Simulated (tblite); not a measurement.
Compound: C8H13OP.
SMILES with atom numbers: `[CH3:1]/[CH:2]=[CH:3]\[P:4]1[CH2:5][CH2:6][C:7](=[O:8])[CH2:9][CH2:10]1` (hydrogens: H11, H12, H13 on C1; H14 on C2; H15 on C3; H16, H17 on C5; H18, H19 on C6; H20, H21 on C9; H22, H23 on C10)

Geometry (GFN2-xTB, Å), atoms numbered from 1 in this order:
```xyz
23
C8H13OP angstrom
C     -3.274    0.850   -0.278
C     -2.779   -0.492   -0.689
C     -1.599   -0.998   -0.353
P     -0.400   -0.131    0.711
C      0.441    0.897   -0.601
C      1.803    1.367   -0.086
C      2.729    0.190    0.129
O      3.755    0.051   -0.488
C      2.256   -0.810    1.160
C      0.926   -1.435    0.733
H     -2.595    1.296    0.448
H     -4.267    0.770    0.161
H     -3.349    1.507   -1.145
H     -3.452   -1.067   -1.316
H     -1.318   -1.994   -0.674
H     -0.188    1.761   -0.827
H      0.559    0.310   -1.517
H      2.264    2.050   -0.803
H      1.671    1.889    0.865
H      3.020   -1.582    1.277
H      2.126   -0.296    2.116
H      0.640   -2.214    1.445
H      1.027   -1.892   -0.256
```

All values are computed: GFN2-xTB (tblite) harmonic vibrations without scaling, gas phase. The method is semi-empirical: single wavenumbers can be off by several per cent or more. One conformer, not necessarily the lowest.

Harmonic wavenumbers (cm⁻¹): 35.2, 58.1, 110.3, 138.5, 158.3, 171.6, 216.3, 261.2, 316.8, 341.8, 389.3, 427.5, 492.6, 528.2, 667.3, 677.5, 699.8, 720.1, 756.3, 768.1, 784.3, 896.8, 903.7, 907.8, 979.8, 986.5, 1019.2, 1035.2, 1049.3, 1054.5, 1067.5, 1106.7, 1118.6, 1172.1, 1211.8, 1224.9, 1240.4, 1253.5, 1291.7, 1302.7, 1306.3, 1395.0, 1438.0, 1448.2, 1452.2, 1461.8, 1462.6, 1472.5, 1676.6, 1775.0, 2925.9, 2934.5, 2952.4, 2956.1, 2962.4, 2963.3, 2978.5, 2980.2, 2994.2, 3009.5, 3013.7, 3016.6, 3034.1.

A = 2707, B = 635.1, C = 571.8 MHz; mass 156.070 u (most abundant isotopes); point group C1, symmetry number 1.

Task: What is the zero-point energy?

Result: Half the sum of the wavenumbers: 41576 cm⁻¹ = 497.36 kJ/mol.

Task: Entropy at 298.15 K, 1 bar (ideal gas, RRHO, classical rotation)?

Result: Translation 171.84, rotation 126.23, vibration 141.85: S = 439.9 J/(mol K).

Task: And Cp and H(298.15 K) − H(0)?

Result: Cp = 183.09 J/(mol K), of which vibrations give 149.83 (their classical limit is 63 R = 523.8); H(298.15 K) − H(0) = 32.08 kJ/mol without the zero-point energy, 22.16 from vibrations.

Task: How do the functions run with temperature in this model?

Result: 
```csv
T (K),S (J/(mol K)),Cp (J/(mol K)),H − H(0) (kJ/mol),G − H(0) (kJ/mol),ln q(vib)
100,304.5,85.3,5.81,-24.64,2.16
200,377.9,131.9,16.66,-58.92,5.18
300,441.1,184.1,32.42,-99.90,8.18
500,558.9,281.0,79.38,-200.06,14.21
800,713.3,374.8,179.04,-391.60,23.07
1000,801.5,415.4,258.27,-543.26,28.65
```

q(vib) and H(0) count from the zero-point level.

Task: Which modes carry the vibrational entropy at 298.15 K?

Result: 35.2 cm⁻¹: 23.06; 58.1 cm⁻¹: 18.91; 110.3 cm⁻¹: 13.66; 138.5 cm⁻¹: 11.82; 158.3 cm⁻¹: 10.75; 171.6 cm⁻¹: 10.12 J/(mol K); the other 57 give 53.53 together.

Task: What must be added to the electronic energy to get the Gibbs energy at 298.15 K and 1 bar?

Result: ZPE + [H(298.15 K) − H(0)] − T·S = 497.36 + 32.08 − 131.16 = 398.28 kJ/mol.

Task: Blend soft modes into free rotors: weight 1/[1 + (100 cm⁻¹/ν̃)⁴] for the oscillator and the rest for a rotor with moment μB/(μ + B), μ = h/(8π²ν), B = 10⁻⁴⁴ kg m². What vibrational entropy results?

Result: 129.78 J/(mol K) in place of 141.85, which changes −T·S at 298.15 K by +3.60 kJ/mol.

Hindered rotation and anharmonicity are outside this model. Other conformers, if any are populated, would add a mixing term that is left out. The structure is chiral; the term R ln 2 for an equal mix with its mirror image is left out.

The GFN2-xTB harmonic vibrations run behind this (23 atoms in its input) needed 1.1 s on one thread of Arm Neoverse V1. The host was shared with other jobs, which can slow a run.
